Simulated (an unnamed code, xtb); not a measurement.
**C2H8ClGeN: which of two isomers lies lower**

Structure I is `C[NH][Ge@H]([CH3])[Cl]`, a singlet and structure II is `C[CH2][Ge@H]([NH2])[Cl]`, a singlet. Both are isolated molecules in the gas phase, relaxed with B3LYP/def2-SVP, each in the lowest conformer that the search found.

Quicker runs give these differences E(II) − E(I): GFN2-xTB −1.5 kcal/mol; HF/STO-3G +4.6 kcal/mol (at GFN2-xTB geometries); r2SCAN-D4/def2-SVP −2.0 kcal/mol (at GFN2-xTB geometries).

**Question.** Which of the two would you expect CCSD(T)/def2-SVP + ΔMP2/def2-TZVPP electronic energies to favour?

**Answer.** Structure II; the calculation gives E(II) − E(I) = −7.1 kcal/mol.

The same difference at several levels:

```json
{"level": "GFN2-xTB", "geometry": "GFN2-xTB", "E(II) − E(I) (kcal/mol)": "−1.5", "departure from the last row (kcal/mol)": "+5.6", "job, with rough time for the two": "optimisation"}
{"level": "HF/STO-3G", "geometry": "GFN2-xTB", "E(II) − E(I) (kcal/mol)": "+4.6", "departure from the last row (kcal/mol)": "+11.8", "job, with rough time for the two": "single point, 0.24 s"}
{"level": "r2SCAN-D4/def2-SVP", "geometry": "GFN2-xTB", "E(II) − E(I) (kcal/mol)": "−2.0", "departure from the last row (kcal/mol)": "+5.1", "job, with rough time for the two": "single point, 1.1 s"}
{"level": "B3LYP/def2-SVP", "geometry": "B3LYP/def2-SVP", "E(II) − E(I) (kcal/mol)": "−5.1", "departure from the last row (kcal/mol)": "+2.0", "job, with rough time for the two": "optimisation, 34 s"}
{"level": "HF/def2-SVP", "geometry": "B3LYP/def2-SVP", "E(II) − E(I) (kcal/mol)": "−5.0", "departure from the last row (kcal/mol)": "+2.1", "job, with rough time for the two": "part of the CCSD(T) run"}
{"level": "MP2/def2-SVP", "geometry": "B3LYP/def2-SVP", "E(II) − E(I) (kcal/mol)": "−6.5", "departure from the last row (kcal/mol)": "+0.6", "job, with rough time for the two": "part of the CCSD(T) run"}
{"level": "CCSD(T)/def2-SVP", "geometry": "B3LYP/def2-SVP", "E(II) − E(I) (kcal/mol)": "−5.9", "departure from the last row (kcal/mol)": "+1.2", "job, with rough time for the two": "single point"}
{"level": "CCSD(T)/def2-SVP + ΔMP2/def2-TZVPP", "geometry": "B3LYP/def2-SVP", "E(II) − E(I) (kcal/mol)": "−7.1", "departure from the last row (kcal/mol)": "", "job, with rough time for the two": "single point, 14 s"}
```

As drawn, II has 1 C–C, 1 N–H in place of 1 C–N, 1 C–H.

HF/STO-3G puts the two in the other order. The largest departure from CCSD(T)/def2-SVP + ΔMP2/def2-TZVPP is that of HF/STO-3G, 11.8 kcal/mol. The last row adds to CCSD(T) the change of the MP2 difference between the two basis sets, here −1.2 kcal/mol.

With thermal terms from frequencies at re-optimised GFN2-xTB minima (ideal gas, soft modes damped towards free rotors, one conformer each, 298.15 K, 1 atm): the zero-point term adds +0.3 kcal/mol; ΔH is −6.9 and ΔG −6.6 kcal/mol.

The correlated steps freeze 17 core orbitals; the filled d shell of Ge is correlated, in a basis made for valence electrons. Programs: unnamed code, xtb 6.7.1; the last row on 4 threads of AMD EPYC 9R45 96-Core Processor (Zen 5) on a shared host.
